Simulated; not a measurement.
The numbers below are computed, except where a source is named.
Rg I, 111 electrons, occupied as [Rn] 5f14 6d9 7s1 7d1 (a chosen configuration; the ground configuration is not known).

Level of theory: Dirac Kohn-Sham, AM05, spin-unpolarised, spherical densities, finite nucleus; open shells fill j = l - 1/2 first; Fermi nuclear charge, rms radius 6.05 fm (estimated from 0.836 A^(1/3) + 0.57 fm) (a radial shooting solver on a logarithmic mesh with Libxc functionals).

Energy parts (eV):
part                       energy
total                 -1256522.65
kinetic                1774189.05
electron-nucleus      -3461966.88
Hartree                 449464.13
exchange-correlation    -18208.94

Orbitals (lengths in bohr, moments of r in powers of bohr; <r^-3> diverges for s and p1/2; r(max) is where P^2 peaks):
orbital  occ.  eigenvalue (eV)  <r^-3>    r(max)       <r^4>   <1/r>
1s1/2       2        -186595.9       -  0.005417   6.639e-08   181.5
2s1/2       2        -37739.29       -   0.03528   8.008e-06   48.47
2p1/2       2        -36784.34       -   0.02313   4.180e-06   49.12
2p3/2       4        -26497.96   71510   0.03496  0.00001223   28.44
3s1/2       2        -10080.76       -    0.1015   0.0002884   17.02
3p1/2       2        -9607.144       -   0.09226   0.0002323   17.08
3p3/2       4        -7126.572   19340    0.1152   0.0005031   11.57
3d3/2       4        -6374.622    3506   0.08712   0.0003031   11.48
3d5/2       6        -5945.295    2351   0.09277   0.0003690   10.64
4s1/2       2        -2860.358       -    0.2247    0.005433   7.244
4p1/2       2        -2628.100       -    0.2188    0.005229   7.176
4p3/2       4        -1924.213    5641    0.2610     0.01018   5.299
4d3/2       4        -1559.992   999.0    0.2470    0.009668   5.133
4d5/2       6        -1445.102   645.7    0.2579     0.01136   4.835
4f5/2       6        -966.4018   175.2    0.2109    0.009373   4.621
4f7/2       8        -932.7330   158.9    0.2155     0.01010   4.510
5s1/2       2        -734.3467       -    0.4481     0.07939   3.345
5p1/2       2        -630.8092       -    0.4522     0.08682   3.246
5p3/2       4        -430.3073    1598    0.5320      0.1689   2.515
5d3/2       4        -278.9159   254.4    0.5508      0.2267   2.311
5d5/2       6        -250.3844   160.7    0.5736      0.2695   2.186
6s1/2       2        -132.4278       -    0.8942       1.446   1.471
6p1/2       2         -95.7966       -    0.9404       1.965   1.358
5f5/2       6         -72.9789   31.49    0.6214      0.6310   1.802
5f7/2       8         -67.1431   27.99    0.6342      0.7007   1.754
6p3/2       4         -55.5603   297.2     1.138       4.689   1.041
6d3/2       4         -15.0384   27.88     1.386       18.86  0.7668
7s1/2       1         -14.0779       -     2.101       65.13  0.5307
6d5/2       5         -12.0722   16.06     1.475       26.54  0.7063
7p1/2       0          -6.9600       -     2.480       169.6  0.4263
7p3/2       0          -3.7303   20.98     3.261       672.8  0.3087
7d3/2       1          -0.7177  0.1797     9.580       23360  0.1109
7d5/2       0          -0.6971  0.1238     9.693       24920  0.1082

The highest occupied level is 7d3/2 at -0.718 eV. The configuration is held as typed, so some empty levels lie below it. The density falls to 0.001 e/bohr^3 at r = 4.11 bohr.

Timing: the calculation behind this took 0.32 s (wall time) on one thread (processor not recorded).
